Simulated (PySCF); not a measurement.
HO, charge -1, singlet, at a GFN2-xTB geometry (a state made from the parent by changing its charge); B3LYP/6-31+G*, IEF-PCM(water) (PySCF).

Starting point, a job that works:

The PySCF input:
```python
from pyscf import gto, scf, dft, solvent

mol = gto.M(
    atom='''
O    -0.00000000   -0.00000000   -0.10875400
H     0.00000000    0.00000000    0.87003197
''',
    basis='6-31+g*',
    charge=-1,
    verbose=4,
)

mf = dft.RKS(mol)
mf.xc = 'b3lyp'
mf = mf.PCM()
mf.with_solvent.method = 'IEF-PCM'
mf.with_solvent.eps = 78.3553
mf.kernel()
```

It converges to -75.93381 Eh.

Edit:
```diff
 mf = mf.PCM()
-mf.with_solvent.method = 'IEF-PCM'
+mf.with_solvent.method = 'IEFPCM-SMD'
 mf.with_solvent.eps = 78.3553
```

What happens when this is run?

The model's name is misspelt. The program stops before any SCF cycle: `RuntimeError: Unknown implicit solvent model: IEFPCM-SMD`.

Edit:
```diff
 mf.with_solvent.method = 'IEF-PCM'
-mf.with_solvent.eps = 78.3553
+mf.with_solvent.eps = 1.78
 mf.kernel()
```

What happens when this is run?

The optical dielectric constant of water was typed for the static one. The run ends without an error, but with the wrong result: -75.85540 Eh against -75.93381 Eh for the correct input (49.21 kcal/mol).
